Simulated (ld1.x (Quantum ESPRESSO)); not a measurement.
Cutoff test, sulfur (S), PAW

ld1.x (Quantum ESPRESSO) 7.5 input, shortened:

```
&input
   title='S', zed=16., rel=1, dft='PBE', iswitch=3,
   config='[Ne] 3s2 3p4'
 /
 &inputp
   pseudotype=3, lpaw=.true., tm=.true., lloc=-1, rcloc=1.40,
   nlcc=.false.,
   which_augfun='PSQ', rmatch_augfun_nc=.true.
 /
4
3S  1  0   2.00   0.00  1.10  1.40  0.0
3S  1  0   0.00  -0.75  1.10  1.40  0.0
3P  2  1   4.00   0.00  1.35  1.90  0.0
3P  2  1   0.00   0.05  1.35  1.90  0.0
 &test
   configts(1)='3s2 3p4'
 /
```

The pseudo-atom Hamiltonian at the reference potential is diagonalised in spherical Bessel functions j_l(qr) that vanish at 20 bohr, with q² up to the cutoff. All-electron valence levels (Ry): 3s -1.2683, 3p -0.5151.

How do the lowest levels (Ry) of each channel move with the cutoff, and are there ghosts?

| cutoff (Ry) | s #1 | s #2 | p #1 | d #1 | f #1 | f #2 | Σ f·Δε (mRy) |
| --- | --- | --- | --- | --- | --- | --- | --- |
| 8 | -1.2352 | -0.0248 | -0.4688 | 0.0707 | 0.1174 | 0.2497 | 251.8 |
| 12 | -1.2540 | -0.0258 | -0.5053 | 0.0706 | 0.1174 | 0.2497 | 67.9 |
| 18 | -1.2665 | -0.0267 | -0.5145 | 0.0705 | 0.1174 | 0.2497 | 6.4 |
| 25 | -1.2679 | -0.0268 | -0.5151 | 0.0705 | 0.1174 | 0.2497 | 1.2 |
| 35 | -1.2681 | -0.0268 | -0.5151 | 0.0705 | 0.1174 | 0.2497 | 0.7 |
| 45 | -1.2683 | -0.0268 | -0.5151 | 0.0705 | 0.1174 | 0.2497 | 0.2 |
| 400 | -1.2684 | -0.0268 | -0.5152 | 0.0705 | 0.1174 | 0.2497 | 0.0 |

Result: no extra level below or beside the all-electron valence levels (s, p, d, f tested); 10 mRy is reached at 18 Ry and 1 mRy at 35 Ry.

The calculation behind this took 2.5 s of wall time on one thread (processor not recorded).
